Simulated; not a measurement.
Dispersion coefficients C6 (hartree bohr^6) between ground-configuration atoms and ions, from the Casimir-Polder integral (3/pi) of alpha_A(iw) alpha_B(iw). Method: scalar-relativistic Kohn-Sham, LDA (Slater exchange, Perdew-Wang correlation), spin-polarised, spherical densities, finite nucleus; open shells are filled with parallel spins first (spin-orbit coupling, left out, can overturn this in heavy ions); Fermi nuclear charge, rms radius of each element as measured or else 0.836 A^(1/3) + 0.57 fm; computed with a radial shooting solver on a logarithmic mesh with Libxc functionals. Response by self-consistent Sternheimer equations with the Hartree and adiabatic LDA kernel, the relativistic mass of each level held fixed and spin-orbit coupling left out. For heavy and open-shell atoms this level of theory can miss by tens of per cent.

C6,Cf3+,Cu2+,Es2+,Au+,Sc2+,La,Zn+,Hf+
Cf3+,54.53,,,,,,,
Cu2+,22.12,8.991,,,,,,
Es2+,63.91,25.99,75.41,,,,,
Au+,74.33,30.33,88.70,106.7,,,,
Sc2+,28.14,11.45,33.38,39.69,14.87,,,
La,272.2,113.7,347.6,452.3,161.5,3265,,
Zn+,53.19,21.92,65.08,81.03,29.56,422.8,66.97,
Hf+,131.5,54.45,163.1,206.7,74.71,1188,177.8,480.7

Static polarisabilities (bohr^3): Cf3+ ([Rn] 5f9) 7.644, Cu2+ ([Ar] 3d9) 3.250, Es2+ ([Rn] 5f11) 10.54, Au+ ([Xe] 4f14 5d10) 14.24, Sc2+ ([Ar] 3d1) 5.035, La ([Xe] 5d1 6s2) 184.7, Zn+ ([Ar] 3d10 4s1) 16.03, Hf+ ([Xe] 4f14 5d1 6s2) 48.97. The combination rule 2 Ca Cb / ((alpha_b/alpha_a) Ca + (alpha_a/alpha_b) Cb) gives 245.1 for Cf3+-La, against 272.2 from the integral.

Run times: 8 timed runs behind this took 0.63 to 2.4 s of wall time each (median 1.8 s), on one thread (processor not recorded).
